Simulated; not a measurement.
Several starts with the same atoms were relaxed. [TaH4]+. Multiplicity 1 throughout.

Method: CCSD(T)/def2-TZVP with def2 ECPs, restricted, no frozen orbitals.

```json
[
 {"": "A", "start": "trigonal monopyramidal", "first stationary point": "minimum", "final structure": "same bonds, tetrahedral", "point group": "Td", "ΔE (kcal/mol)": "0.0"},
 {"": "B", "start": "seesaw", "first stationary point": "minimum", "final structure": "same bonds, tetrahedral", "point group": "Td", "ΔE (kcal/mol)": "0.0"},
 {"": "C", "start": "square pyramidal with the centre at the apex", "first stationary point": "minimum", "final structure": "same bonds, four-coordinate with largest angles of 114° and 114°; against B: sorted bond angles differing by up to 37°", "point group": "C4v", "ΔE (kcal/mol)": "16.4"},
 {"": "D", "start": "tetrahedral", "first stationary point": "minimum", "final structure": "same bonds, tetrahedral", "point group": "Td", "ΔE (kcal/mol)": "0.0"},
 {"": "E", "start": "square planar", "first stationary point": "not tested", "final structure": "same bonds, square planar; against B: H–Ta 1.83 against 1.74 Å; sorted bond angles differing by up to 71°", "point group": "D4h", "ΔE (kcal/mol)": "126.3"}
]
```

ΔE is the electronic energy of the final structure above the lowest one found. Bonds are judged by distance (1.2 times the sum of covalent radii, 1.32 for bridging hydrogen, 1.5 where pieces are held stiffly; atoms across a flat four-ring of two O, N, S or halogen bridges, and doubly bridged s-block atoms, are not joined). An optimiser finds the nearest stationary point, so a lower structure may exist.
Frozen orbitals beyond the core potentials: 0. Spin–orbit coupling is left out, which matters for heavy atoms.
E: The log notes that the restricted HF determinant, a minimum among restricted ones, is lowered by spin polarisation, as is common in HF with low-lying triplets, stretched bonds or diradicals.
